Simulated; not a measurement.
Exchange energies: the exact (Fock) value of the Kohn-Sham orbitals and density-functional approximations, in hartree. Species: Mg [Ne] 3s2; Ca [Ar] 4s2; Mg2+ [Ne]. Method: non-relativistic Kohn-Sham, exchange-only PBE, spin-polarised, spherical densities, point nucleus; computed with a radial shooting solver on a logarithmic mesh with Libxc functionals. Every spin shell is full or empty, so the densities are truly spherical. Functionals are evaluated on that one density, not self-consistently.

functional        Mg        Ca      Mg2+
exact       -15.9362  -35.1658  -15.6185
LDA          -14.580   -32.578   -14.266
RPBE         -15.990   -35.162   -15.646
PW91         -15.946   -35.148   -15.600
OPTX         -15.950   -35.222   -15.627
SOGGA        -15.361   -34.012   -15.031
G96          -15.968   -35.210   -15.647
EV93         -16.246   -35.484   -15.895
APBE         -16.077   -35.377   -15.726
TPSS         -16.012   -35.227   -15.681
SCAN         -15.994   -35.262   -15.680
MS2          -15.996   -35.170   -15.664
Tao-Mo       -15.969   -35.088   -15.635
TASK         -15.472   -34.084   -15.229
MVS          -15.921   -35.092   -15.612

Time and hardware: 3 timed runs behind this needed 0.16 to 0.23 s of wall time each, on one thread (processor not recorded).
